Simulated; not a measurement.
A set of 12 reactions (substitution), with CCSD(T)/CBS values in kJ/mol:

```
                                                                        reaction     ΔE
           `C[CH2][AlH][I]` + `C#C[SiH](O)F` → `C#C[SiH](F)OC` + `[CH3][AlH][I]`   40.0
                                         `NC(S)C=O` + `O=CO` → `O=COC=O` + `NCS`   27.4
            `O=C[SiH](O)CO` + `O[SiH2][SiH3]` → `O=CO[SiH2][SiH3]` + `OC[SiH2]O`  -39.5
                                            `CCB(F)Cl` + HCl → `FB(Cl)CCl` + CH₄   27.3
   `C[SiH2][SnH2][CH3]` + `OB(F)O[SiH3]` → `COB(F)O[SiH3]` + `[CH3][SnH2][SiH3]`   93.3
                                 `C#CN=C=C` + `N[SiH3]` → `C#CN[SiH3]` + `C=C=N`  -13.9
                                         `C[SiH2]CSS` + H–F → `FCSS` + `C[SiH3]`   87.0
                         `N[CH2][ZnH]` + `[OH][SbH2]` → `NC[O][SbH2]` + `[ZnH2]`   15.6
`C[SiH]1[CH2][Al]1[SH]` + `S[SiH]1CC1` → `CS[SiH]1CC1` + `[SH][Al]1[CH2][SiH2]1`   53.7
                                   `CN[SiH3]` + `OC(S)S` → `CSC(O)S` + `N[SiH3]`  -37.0
                                             `CCOC(O)F` + H–F → `OC(F)F` + `CCO`    7.0
                                       `CCCCCCCBr` + CH₃NH₂ → `CCCNC` + `CCCCBr`   22.2
```

Calculated with an electronic-structure code (gas phase, PBE0-D4/def2-TZVP geometries, no zero-point term in ΔE). CBS: MP2 limit from def2 TZ/QZ plus the TZ coupled-cluster correction, frozen cores. This one scheme is used for every species. Functionals use def2-TZVPP. B3LYP here is the variant with VWN-RPA as its local correlation; programs differ in this. def2 core potentials past Kr. For Br, I, Sb, Sn outer-core shells are correlated without core-valence functions, which leaves a few kJ/mol of doubt a bond. Scalar relativity is left out up to krypton. One conformer a species, not always the lowest.

Question: Give the mean, mean absolute and largest difference (level minus CCSD(T)/CBS, kJ/mol) for: r2SCAN-D4, PBE0-D4, B3LYP-D4, ωB97X-V, ωB97M-V, PBE, r2SCAN, PBE0, MP2/def2-TZVPP, SCS-MP2/def2-TZVPP, CCSD/def2-TZVPP, HF/def2-QZVPP, SCS-MP2/def2-QZVPP, MP2/CBS(def2). (Best estimate.)

Answer: The calculation gave: 
```
             level   mean  mean absolute  largest
         r2SCAN-D4   -4.9            6.2    -16.5
           PBE0-D4   -3.1            4.0     -8.9
          B3LYP-D4   -6.0            7.3    -16.5
           ωB97X-V   -6.2            6.7    -19.5
           ωB97M-V   -4.0            4.4    -13.4
               PBE   -5.4            7.6    -24.6
            r2SCAN   -5.3            6.8    -19.6
              PBE0   -4.2            5.5    -18.3
    MP2/def2-TZVPP    1.3            2.5      6.8
SCS-MP2/def2-TZVPP   -2.3            2.9     -6.5
   CCSD/def2-TZVPP   -2.4            3.9     -9.8
     HF/def2-QZVPP  -11.6           13.1    -37.6
SCS-MP2/def2-QZVPP   -1.1            1.5     -2.7
     MP2/CBS(def2)    3.2            4.5     13.2
```

The largest T1 diagnostic in the set is 0.017, for `O=COC=O` (customary mark 0.02).

CCSD(T)/CBS is a level of theory with its own doubt, and the functionals carry their triple-zeta basis error, so these figures describe this set and don't rank the functionals.

Wall-clock times of runs on species here (2 to 23 atoms): PBE0-D4/def2-TZVPP single point (46 runs), 0.15 to 11 s each on 2 to 4 threads, plus one NVIDIA H100 GPU for 4 of the runs; r2SCAN-D4/def2-TZVPP single point (46 runs), 0.5 to 11 s each on 2 to 4 threads, plus one NVIDIA H100 GPU for 4 of the runs; wB97X-V/def2-TZVPP single point (46 runs), 0.4 to 19 s each on 2 to 4 threads, plus one NVIDIA H100 GPU for 4 of the runs; MP2/def2-QZVPP single point (37 runs), 2.7 to 72 s each on 2 to 4 threads, plus one NVIDIA H100 GPU for 4 of the runs; CCSD(T)/def2-QZVPP single point (6 runs), 0.75 s to 8 min each on 2 to 4 threads; PBE0-D4/def2-TZVP vibrational analysis (38 runs), 1.2 s to 4.2 min each on 2 to 4 threads, plus one NVIDIA H100 GPU for one of the runs. They ran on various AMD EPYC, Arm Neoverse and Intel Xeon processors (where recorded). Some hosts and some GPUs were shared, and the program was a development build.
